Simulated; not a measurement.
Es I, 99 electrons, occupied as [Rn] 5f11 7s2 (the NIST ground configuration).

Method: Dirac Kohn-Sham, Wu-Cohen GGA, spin-unpolarised, spherical densities, point nucleus; open shells fill j = l - 1/2 first; computed with a radial shooting solver on a logarithmic mesh with Libxc functionals.

Energy parts (hartree):
part                       energy
total                 -34005.1609
kinetic                43764.4281
electron-nucleus      -89766.8480
Hartree                12545.9224
exchange-correlation    -548.6634

Orbitals (lengths in bohr, moments of r in powers of bohr):
orbital  occ.  eigenvalue (hartree)   <1/r>
1s1/2       2             -5106.725   141.9
2s1/2       2             -981.2164   36.47
2p1/2       2             -947.8628   36.29
2p3/2       4             -743.6094   24.82
3s1/2       2             -253.2661   13.12
3p1/2       2             -238.1934   12.99
3p3/2       4             -190.2211   9.940
3d3/2       4             -167.2437   9.844
3d5/2       6             -157.9727   9.283
4s1/2       2             -67.14450   5.621
4p1/2       2             -60.22740   5.498
4p3/2       4             -47.26326   4.455
4d3/2       4             -36.54206   4.282
4d5/2       6             -34.23248   4.084
4f5/2       6             -20.10416   3.843
4f7/2       8             -19.46690   3.769
5s1/2       2             -15.33044   2.545
5p1/2       2             -12.50519   2.428
5p3/2       4              -9.17544   2.029
5d3/2       4              -5.09320   1.809
5d5/2       6              -4.60082   1.729
6s1/2       2              -2.12266   1.054
6p1/2       2              -1.29328  0.9295
6p3/2       4              -0.78863  0.7501
5f5/2       6              -0.19303   1.188
7s1/2       2              -0.14887  0.3244
5f7/2       5              -0.12790   1.144

The highest occupied level is 5f7/2 at -3.480 eV. Summed over all electrons, <r^2> = 88.85 bohr^2, which gives a Langevin (diamagnetic) susceptibility term of -70.4 x 10^-6 cm^3/mol. The density falls to 0.001 e/bohr^3 at r = 5.03 bohr. For comparison, the ionisation energy in NIST's Atomic Spectra Database is 6.368 eV (measured). In exact Kohn-Sham theory the highest level is minus the ionisation energy, but local and semilocal functionals leave it too shallow, through self-interaction and a potential that decays too fast; potentials with the right tail come closer.

Beside tabulated values, note that spin-unpolarised runs miss the spin-polarisation part of the exchange energy of open shells.

Cost: the run behind this took 0.3 s on one thread (processor not recorded).
